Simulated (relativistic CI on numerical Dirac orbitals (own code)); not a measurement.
**Slater and spin-orbit integrals, Es72+**

Calculated at this level of theory: Dirac-Coulomb-Breit CI, orbitals from a KLI potential per configuration, a model potential for QED, unscaled Slater integrals (own radial code, finite nucleus).

Slater integrals F^k, G^k are unscaled and averaged over j, outside the closed core [Ne]; ζ comes from projecting the Hamiltonian with its Breit term on Σ l·s of the shell.

- 3s²3p⁶3d⁹: ζ(3d) = 862280 cm⁻¹; <r>(3d) = 0.1211, <r^2>(3d) = 0.01703 (bohr units).
- 3s²3p⁵3d¹⁰: ζ(3p) = 7.3873e+06 cm⁻¹; <r>(3p) = 0.1319, <r^2>(3p) = 0.02036 (bohr units).
- 3s²3p⁶3d⁸4s: F^2(3d,3d) = 844350, F^4(3d,3d) = 544930, ζ(3d) = 870930, G^2(3d,4s) = 97862 cm⁻¹; <r>(3d) = 0.1206, <r^2>(3d) = 0.01689, <r>(4s) = 0.2507, <r^2>(4s) = 0.07106 (bohr units).

Task: Give the Racah parameters of the d shell in 3s²3p⁶3d⁸4s.

Result: B = F²/49 − 5F⁴/441 = 11053 cm⁻¹ and C = 35F⁴/441 = 43248 cm⁻¹.

Averages of the first 10 configurations, taken without configuration mixing, which lowers the lowest level and can move excited configurations by several eV; other configurations of the list can lie among them:

| Configuration | Parity | States | Average energy above the lowest level (eV) |
| --- | --- | --- | --- |
| 3s²3p⁶3d⁹ | even | 10 | 107.7 |
| 3s²3p⁵3d¹⁰ | odd | 6 | 1298.8 |
| 3s3p⁶3d¹⁰ | even | 2 | 2606.4 |
| 3s²3p⁶3d⁸4s | even | 90 | 3439.9 |
| 3s²3p⁶3d⁸4p | odd | 270 | 3936.3 |
| 3s²3p⁴3d¹⁰4s | even | 30 | 5809.2 |
| 3s²3p⁶3d⁸4d | even | 450 | 4388.9 |
| 3s²3p⁵3d⁹4s | odd | 120 | 4618.6 |
| 3s²3p⁶3d⁸4f | odd | 630 | 4675.5 |
| 3s²3p⁴3d¹⁰4p | odd | 90 | 6306.5 |

Timing: the run behind this took 0.8 s of wall time on one thread (processor not recorded).
